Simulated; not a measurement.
Values are calculated unless marked as measured or tabulated.
All-electron atom: U4+ in [Rn] 5f2.

Level of theory: scalar-relativistic Kohn-Sham, LDA (Slater exchange, Perdew-Wang correlation), spin-polarised, spherical densities, point nucleus; open shells are filled with parallel spins first (spin-orbit coupling, left out, can overturn this in heavy ions) (a radial shooting solver on a logarithmic mesh with Libxc functionals).

Energy parts (hartree):
| part | energy |
|---|---|
| total | -27962.5310 |
| kinetic | 32921.8749 |
| electron-nucleus | -70711.3775 |
| Hartree | 10283.7490 |
| exchange-correlation | -456.7774 |

Orbitals (lengths in bohr, moments of r in powers of bohr):
orbital  occ.  eigenvalue (hartree)      <r>       <r^4>
1s down     1             -4265.249  0.01364   1.955e-07
1s up       1             -4265.249  0.01364   1.955e-07
2s up       1             -798.7023  0.05730  0.00002679
2s down     1             -798.7020  0.05730  0.00002679
2p up       3             -663.5976  0.05341  0.00002443
2p down     3             -663.5973  0.05341  0.00002443
3s up       1             -202.7258   0.1479   0.0009461
3s down     1             -202.7187   0.1479   0.0009461
3p up       3             -165.2473   0.1522    0.001130
3p down     3             -165.2400   0.1522    0.001130
3d up       5             -132.8003   0.1384   0.0008719
3d down     5             -132.7944   0.1384   0.0008718
4s up       1             -52.69842   0.3203     0.01916
4s down     1             -52.69307   0.3203     0.01916
4p up       3             -40.45980   0.3452     0.02667
4p down     3             -40.45488   0.3452     0.02666
4d up       5             -28.17631   0.3582     0.03354
4d down     5             -28.17095   0.3582     0.03352
4f up       7             -15.14874   0.3546     0.03874
4f down     7             -15.14116   0.3546     0.03868
5s up       1             -12.84424   0.6663      0.3450
5s down     1             -12.81922   0.6658      0.3438
5p up       3              -9.04944   0.7506      0.5701
5p down     3              -9.01725   0.7497      0.5677
5d up       5              -5.06697   0.8803       1.163
5d down     5              -5.02742   0.8792       1.160
6s up       1              -3.12620    1.438       7.469
6s down     1              -3.08555    1.442       7.570
6p up       3              -2.16052    1.724       15.70
6p down     3              -2.12845    1.733       16.07
5f up       2              -1.49028    1.321       7.877
5f down     0              -1.44912    1.330       8.228

The highest occupied level is 5f up at -40.552 eV. The density falls to 0.001 e/bohr^3 at r = 3.43 bohr. Spin moment in Bohr magnetons: 2. For comparison, the ionisation energy in NIST's Atomic Spectra Database is 46 eV (theoretical). In exact Kohn-Sham theory the highest level is minus the ionisation energy, but local and semilocal functionals leave it too shallow, through self-interaction and a potential that decays too fast; potentials with the right tail come closer. Summed over all electrons, <r^2> = 47.37 bohr^2, which gives a Langevin (diamagnetic) susceptibility term of -37.5 x 10^-6 cm^3/mol.

The calculation behind this needed 0.29 s of wall time on one thread (processor not recorded).
